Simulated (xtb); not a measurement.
xtb input (GFN2-xTB):

```bash
xtb mol.xyz --gfn 2 --sp --chrg 0 --uhf 2
```
mol.xyz:
```
3

Si     0.01682677     0.02100607     1.18504847
Br     0.95298677    -1.49153430    -0.22422480
Br    -0.95971748     1.48313187    -0.24979458
```

Output:

```
-----------------------------------------------------------
     |                   =====================                   |
     |                           x T B                           |
     |                   =====================                   |
     |                         S. Grimme                         |
     |          Mulliken Center for Theoretical Chemistry        |
     |                    University of Bonn                     |
      -----------------------------------------------------------

   xtb is free software: you can redistribute it and/or modify it under
   the terms of the GNU Lesser General Public License as published by
   the Free Software Foundation, either version 3 of the License, or
   (at your option) any later version.

   xtb is distributed in the hope that it will be useful,
   but WITHOUT ANY WARRANTY; without even the implied warranty of
   MERCHANTABILITY or FITNESS FOR A PARTICULAR PURPOSE.  See the
   GNU Lesser General Public License for more details.

   Cite this work as:
   * C. Bannwarth, E. Caldeweyher, S. Ehlert, A. Hansen, P. Pracht,
     J. Seibert, S. Spicher, S. Grimme, WIREs Comput. Mol. Sci., 2020, 11,
     e01493. DOI: 10.1002/wcms.1493

   for GFN2-xTB:
   * C. Bannwarth, S. Ehlert and S. Grimme., J. Chem. Theory Comput., 2019,
     15, 1652-1671. DOI: 10.1021/acs.jctc.8b01176
   for GFN1-xTB:
   * S. Grimme, C. Bannwarth, P. Shushkov, J. Chem. Theory Comput., 2017,
     13, 1989-2009. DOI: 10.1021/acs.jctc.7b00118
   for GFN0-xTB:
   * P. Pracht, E. Caldeweyher, S. Ehlert, S. Grimme, ChemRxiv, 2019, preprint.
     DOI: 10.26434/chemrxiv.8326202.v1
   for GFN-FF:
   * S. Spicher and S. Grimme, Angew. Chem. Int. Ed., 2020, 59, 15665-15673.
     DOI: 10.1002/anie.202004239

   for ALPB and GBSA implicit solvation:
   * S. Ehlert, M. Stahn, S. Spicher, S. Grimme, J. Chem. Theory Comput.,
     2021, 17, 4250-4261. DOI: 10.1021/acs.jctc.1c00471

   for ddCOSMO and CPCM-X implicit solvation:
   * M. Stahn, S. Ehlert, S. Grimme, J. Phys. Chem. A,
     2023, XX, XXXX-XXXX. DOI: 10.1021/acs.jpca.3c04382

   for DFT-D4:
   * E. Caldeweyher, C. Bannwarth and S. Grimme, J. Chem. Phys., 2017,
     147, 034112. DOI: 10.1063/1.4993215
   * E. Caldeweyher, S. Ehlert, A. Hansen, H. Neugebauer, S. Spicher,
     C. Bannwarth and S. Grimme, J. Chem. Phys., 2019, 150, 154122.
     DOI: 10.1063/1.5090222
   * E. Caldeweyher, J.-M. Mewes, S. Ehlert and S. Grimme, Phys. Chem. Chem. Phys.
     2020, 22, 8499-8512. DOI: 10.1039/D0CP00502A

   for sTDA-xTB:
   * S. Grimme and C. Bannwarth, J. Chem. Phys., 2016, 145, 054103.
     DOI: 10.1063/1.4959605

   in the mass-spec context:
   * V. Asgeirsson, C. Bauer and S. Grimme, Chem. Sci., 2017, 8, 4879.
[...]

 transition dipole moment (au) for excitation:           9          10
     X       Y       Z
  -0.4192  -0.2695   0.0107  total (au/Debye):    0.498   1.267
 dE (eV)             :    2.443
 oscillator strength :  0.21026E-01

 SCC (total)                   0 d,  0 h,  0 min,  0.010 sec
 SCC setup                      ...        0 min,  0.000 sec (  1.786%)
 Dispersion                     ...        0 min,  0.000 sec (  0.519%)
 classical contributions        ...        0 min,  0.000 sec (  0.287%)
 integral evaluation            ...        0 min,  0.001 sec ( 13.446%)
 iterations                     ...        0 min,  0.005 sec ( 44.784%)
 molecular gradient             ...        0 min,  0.002 sec ( 16.593%)
 printout                       ...        0 min,  0.002 sec ( 22.298%)

         :::::::::::::::::::::::::::::::::::::::::::::::::::::
         ::                     SUMMARY                     ::
         :::::::::::::::::::::::::::::::::::::::::::::::::::::
         :: total energy              -9.852501468478 Eh    ::
         :: gradient norm              0.012564557927 Eh/a0 ::
         :: HOMO-LUMO gap              2.165184226374 eV    ::
         ::.................................................::
         :: SCC energy                -9.862557231815 Eh    ::
         :: -> isotropic ES            0.013263755021 Eh    ::
         :: -> anisotropic ES          0.001961634914 Eh    ::
         :: -> anisotropic XC         -0.004338864082 Eh    ::
         :: -> dispersion             -0.002680834284 Eh    ::
         :: repulsion energy           0.010055763338 Eh    ::
         :: add. restraining           0.000000000000 Eh    ::
         :: total charge               0.000000000022 e     ::
         :::::::::::::::::::::::::::::::::::::::::::::::::::::

           -------------------------------------------------
          |                Property Printout                |
           -------------------------------------------------

    * Orbital Energies and Occupations

         #    Occupation            Energy/Eh            Energy/eV
      -------------------------------------------------------------
         1        2.0000           -0.8646455             -23.5282
         2        2.0000           -0.8531145             -23.2144
         3        2.0000           -0.6352188             -17.2852
         4        2.0000           -0.4653035             -12.6616
         5        2.0000           -0.4472106             -12.1692
         6        2.0000           -0.4441667             -12.0864
         7        2.0000           -0.4363120             -11.8727
         8        2.0000           -0.4321264             -11.7588
Note: The following floating-point exceptions are signalling: IEEE_DENORMAL
normal termination of xtb
         9        1.0000           -0.3938699             -10.7177
        10        1.0000           -0.3041077              -8.2752 (HOMO)
        11                         -0.2245386              -6.1100 (LUMO)
        12                         -0.2152300              -5.8567
        13                         -0.1036348              -2.8200
        14                         -0.0875759              -2.3831
        15                         -0.0668865              -1.8201
        16                         -0.0268392              -0.7303
        17                         -0.0081266              -0.2211
        18                          0.0218541               0.5947
        19                          0.0231788               0.6307
        20                          0.0233841               0.6363
        21                          0.0249475               0.6789
       ...                                ...                  ...
        27                          0.8211118              22.3436
      -------------------------------------------------------------
                  HL-Gap            0.0795691 Eh            2.1652 eV
             Fermi-level           -0.3386578 Eh           -9.2153 eV

     #   Z          covCN         q      C6AA      α(0)
     1  14 Si       1.649     0.406   185.052    28.929
     2  35 Br       0.865    -0.203   190.520    22.255
     3  35 Br       0.865    -0.203   190.520    22.255

 Mol. C6AA /au·bohr⁶  :       1671.495922
 Mol. C8AA /au·bohr⁸  :     110135.149614
 Mol. α(0) /au        :         73.438285

Wiberg/Mayer (AO) data.
largest (>0.10) Wiberg bond orders for each atom

 ---------------------------------------------------------------------------
     #   Z sym  total        # sym  WBO       # sym  WBO       # sym  WBO
 ---------------------------------------------------------------------------
     1  14 Si   2.110 --     2 Br   1.055     3 Br   1.055
     2  35 Br   1.247 --     1 Si   1.055     3 Br   0.192
     3  35 Br   1.247 --     1 Si   1.055     2 Br   0.192
 ---------------------------------------------------------------------------

Topologies differ in total number of bonds
Writing topology from bond orders to xtbtopo.mol

molecular dipole:
                 x           y           z       tot (Debye)
 q only:        0.016       0.019       1.092
   full:        0.017       0.022       1.215       3.088
molecular quadrupole (traceless):
                xx          xy          yy          xz          yz          zz
 q only:       -0.700       3.097      -3.524       0.015       0.093       4.224
  q+dip:        0.286       6.223      -5.391      -0.042       0.098       5.105
   full:       -0.516       4.981      -5.059      -0.002       0.118       5.575

           -------------------------------------------------
          | TOTAL ENERGY               -9.852501468478 Eh   |
          | GRADIENT NORM               0.012564557927 Eh/α |
          | HOMO-LUMO GAP               2.165184226374 eV   |
           -------------------------------------------------

------------------------------------------------------------------------
------------------------------------------------------------------------
 total:
 SCF:
```
